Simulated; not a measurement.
Values are calculated unless marked as measured or tabulated.
Ionisation ladder of cerium, from Ce XXIII to Ce XLIV. Each ion is in the ground configuration listed by NIST, and IE = E(next ion) - E(this ion). Code: a radial shooting solver on a logarithmic mesh with Libxc functionals. Model: non-relativistic Kohn-Sham, PBE, spin-polarised, spherical densities, point nucleus; open shells are filled with parallel spins first (spin-orbit coupling, left out, can overturn this in heavy ions); relativity is left out, which matters for an element this heavy.

[
 {"species": "Ce XXIII", "configuration": "[Kr]", "E (hartree)": "-8361.5450", "IE, Delta-SCF (eV)": "746.98", "-e(HOMO) (eV)": "729.31", "HOMO": "4p", "<r> HOMO (bohr)": "0.618", "IE, NIST (eV)": "749", "kind": "theory", "error (eV)": "-2.0"},
 {"species": "Ce XXIV", "configuration": "[Ar] 3d10 4s2 4p5", "E (hartree)": "-8334.0939", "IE, Delta-SCF (eV)": "782.27", "-e(HOMO) (eV)": "764.64", "HOMO": "4p down", "<r> HOMO (bohr)": "0.612", "IE, NIST (eV)": "785", "kind": "theory", "error (eV)": "-2.7"},
 {"species": "Ce XXV", "configuration": "[Ar] 3d10 4s2 4p4", "E (hartree)": "-8305.3462", "IE, Delta-SCF (eV)": "817.31", "-e(HOMO) (eV)": "799.85", "HOMO": "4p down", "<r> HOMO (bohr)": "0.607", "IE, NIST (eV)": "824", "kind": "theory", "error (eV)": "-6.7"},
 {"species": "Ce XXVI", "configuration": "[Ar] 3d10 4s2 4p3", "E (hartree)": "-8275.3107", "IE, Delta-SCF (eV)": "863.24", "-e(HOMO) (eV)": "844.87", "HOMO": "4p up", "<r> HOMO (bohr)": "0.602", "IE, NIST (eV)": "862", "kind": "theory", "error (eV)": "+1.2"},
 {"species": "Ce XXVII", "configuration": "[Ar] 3d10 4s2 4p2", "E (hartree)": "-8243.5873", "IE, Delta-SCF (eV)": "899.90", "-e(HOMO) (eV)": "881.60", "HOMO": "4p up", "<r> HOMO (bohr)": "0.597", "IE, NIST (eV)": "924", "kind": "theory", "error (eV)": "-24.1"},
 {"species": "Ce XXVIII", "configuration": "[Ar] 3d10 4s2 4p1", "E (hartree)": "-8210.5166", "IE, Delta-SCF (eV)": "936.25", "-e(HOMO) (eV)": "918.15", "HOMO": "4p up", "<r> HOMO (bohr)": "0.592", "IE, NIST (eV)": "965", "kind": "theory", "error (eV)": "-28.8"},
 {"species": "Ce XXIX", "configuration": "[Ar] 3d10 4s2", "E (hartree)": "-8176.1101", "IE, Delta-SCF (eV)": "1027.8", "-e(HOMO) (eV)": "1009.7", "HOMO": "4s", "<r> HOMO (bohr)": "0.585", "IE, NIST (eV)": "1060", "kind": "theory", "error (eV)": "-32.2"},
 {"species": "Ce XXX", "configuration": "[Ar] 3d10 4s1", "E (hartree)": "-8138.3380", "IE, Delta-SCF (eV)": "1068.8", "-e(HOMO) (eV)": "1050.5", "HOMO": "4s up", "<r> HOMO (bohr)": "0.581", "IE, NIST (eV)": "1103.5", "kind": "semi-emp.", "error (eV)": "-34.7"},
 {"species": "Ce XXXI", "configuration": "[Ar] 3d10", "E (hartree)": "-8099.0602", "IE, Delta-SCF (eV)": "1918.4", "-e(HOMO) (eV)": "1874.4", "HOMO": "3d", "<r> HOMO (bohr)": "0.246", "IE, NIST (eV)": "1908", "kind": "theory", "error (eV)": "+10.4"},
 {"species": "Ce XXXII", "configuration": "[Ar] 3d9", "E (hartree)": "-8028.5608", "IE, Delta-SCF (eV)": "2007.1", "-e(HOMO) (eV)": "1962.5", "HOMO": "3d down", "<r> HOMO (bohr)": "0.244", "IE, NIST (eV)": "1994", "kind": "theory", "error (eV)": "+13.1"},
 {"species": "Ce XXXIII", "configuration": "[Ar] 3d8", "E (hartree)": "-7954.8014", "IE, Delta-SCF (eV)": "2096.9", "-e(HOMO) (eV)": "2051.8", "HOMO": "3d down", "<r> HOMO (bohr)": "0.241", "IE, NIST (eV)": "2087", "kind": "theory", "error (eV)": "+9.9"},
 {"species": "Ce XXXIV", "configuration": "[Ar] 3d7", "E (hartree)": "-7877.7408", "IE, Delta-SCF (eV)": "2187.8", "-e(HOMO) (eV)": "2142.2", "HOMO": "3d down", "<r> HOMO (bohr)": "0.239", "IE, NIST (eV)": "2185", "kind": "theory", "error (eV)": "+2.8"},
 {"species": "Ce XXXV", "configuration": "[Ar] 3d6", "E (hartree)": "-7797.3420", "IE, Delta-SCF (eV)": "2279.4", "-e(HOMO) (eV)": "2233.5", "HOMO": "3d down", "<r> HOMO (bohr)": "0.237", "IE, NIST (eV)": "2280", "kind": "theory", "error (eV)": "-0.6"},
 {"species": "Ce XXXVI", "configuration": "[Ar] 3d5", "E (hartree)": "-7713.5743", "IE, Delta-SCF (eV)": "2399.4", "-e(HOMO) (eV)": "2351.5", "HOMO": "3d up", "<r> HOMO (bohr)": "0.233", "IE, NIST (eV)": "2378", "kind": "theory", "error (eV)": "+21.4"},
 {"species": "Ce XXXVII", "configuration": "[Ar] 3d4", "E (hartree)": "-7625.3976", "IE, Delta-SCF (eV)": "2496.0", "-e(HOMO) (eV)": "2447.5", "HOMO": "3d up", "<r> HOMO (bohr)": "0.231", "IE, NIST (eV)": "2500", "kind": "theory", "error (eV)": "-4.0"},
 {"species": "Ce XXXVIII", "configuration": "[Ar] 3d3", "E (hartree)": "-7533.6705", "IE, Delta-SCF (eV)": "2593.7", "-e(HOMO) (eV)": "2544.7", "HOMO": "3d up", "<r> HOMO (bohr)": "0.229", "IE, NIST (eV)": "2600", "kind": "theory", "error (eV)": "-6.3"},
 {"species": "Ce XXXIX", "configuration": "[Ar] 3d2", "E (hartree)": "-7438.3542", "IE, Delta-SCF (eV)": "2692.3", "-e(HOMO) (eV)": "2642.8", "HOMO": "3d up", "<r> HOMO (bohr)": "0.226", "IE, NIST (eV)": "2706", "kind": "theory", "error (eV)": "-13.7"},
 {"species": "Ce XL", "configuration": "[Ar] 3d1", "E (hartree)": "-7339.4146", "IE, Delta-SCF (eV)": "2791.6", "-e(HOMO) (eV)": "2741.9", "HOMO": "3d up", "<r> HOMO (bohr)": "0.224", "IE, NIST (eV)": "2806", "kind": "theory", "error (eV)": "-14.4"},
 {"species": "Ce XLI", "configuration": "[Ar]", "E (hartree)": "-7236.8240", "IE, Delta-SCF (eV)": "3066.3", "-e(HOMO) (eV)": "3023.0", "HOMO": "3p", "<r> HOMO (bohr)": "0.256", "IE, NIST (eV)": "3087", "kind": "theory", "error (eV)": "-20.7"},
 {"species": "Ce XLII", "configuration": "[Ne] 3s2 3p5", "E (hartree)": "-7124.1390", "IE, Delta-SCF (eV)": "3152.5", "-e(HOMO) (eV)": "3109.5", "HOMO": "3p down", "<r> HOMO (bohr)": "0.254", "IE, NIST (eV)": "3176", "kind": "theory", "error (eV)": "-23.5"},
 {"species": "Ce XLIII", "configuration": "[Ne] 3s2 3p4", "E (hartree)": "-7008.2873", "IE, Delta-SCF (eV)": "3237.5", "-e(HOMO) (eV)": "3195.3", "HOMO": "3p down", "<r> HOMO (bohr)": "0.253", "IE, NIST (eV)": "3274", "kind": "theory", "error (eV)": "-36.5"},
 {"species": "Ce XLIV", "configuration": "[Ne] 3s2 3p3", "E (hartree)": "-6889.3124", "IE, Delta-SCF (eV)": "3350.5", "-e(HOMO) (eV)": "3305.9", "HOMO": "3p up", "<r> HOMO (bohr)": "0.251", "IE, NIST (eV)": "3366", "kind": "theory", "error (eV)": "-15.5"}
]

Reference values: NIST Atomic Spectra Database (exp. = measured, semi-emp. = semi-empirical, theory = theoretical value adopted there). The ionisation energy per charge of the ion left behind rises most, in proportion, at Ce XXXI ([Ar] 3d10), from 35.627 to 61.883 eV. Relativity is left out here, which matters for elements this heavy. Open shells are spherical and high-spin; term and fine-structure splittings are not resolved.

Timing: 23 timed runs behind this took 0.09 to 0.15 s of wall time each (median 0.12 s), on one thread (processor not recorded).
